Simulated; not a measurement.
Reaction (cleavage of the Si–B bond): `C=C[SiH2]BN` + NH₃ → `C=C[SiH2]N` + `BN`

Isolated molecules relaxed with PBE0-D4/def2-TZVP; ΔE leaves out vibrations. CCSD(T)/CBS is the MP2 limit (def2-TZVPP, def2-QZVPP) plus CCSD(T) − MP2 in def2-TZVPP, frozen cores. This one scheme is used for every species. Each species was taken in one conformer, which may not be the lowest.

| species | CCSD(T)/CBS(def2) energy (Eh) |
| --- | --- |
| `C=C[SiH2]BN` | -449.50574 |
| NH₃ | -56.50880 |
| `C=C[SiH2]N` | -424.10479 |
| `BN` | -81.93499 |

Work out ΔE.

ΔE = (-424.10479) + (-81.93499) − (-449.50574) − (-56.50880) = -0.02524 Eh = -15.8 kcal/mol.

Largest T1 diagnostic among the species: 0.013.

From PBE to PBE0 (25 % exact exchange), in def2-TZVPP and without D4, ΔE moves by −1.6 kcal/mol. In def2-TZVPP, CCSD(T) changes the Hartree–Fock value by +5.1 kcal/mol (the triples alone add +0.7 kcal/mol) and MP2 changes it by +3.4 kcal/mol.

Wall times of runs on species here: CCSD(T)/def2-TZVPP single point (4 runs), 1.6 s to 3.6 min each. They ran on 2 to 4 threads of AMD EPYC 7R13 or Arm Neoverse V2 (where recorded). Some shared hosts; development build.
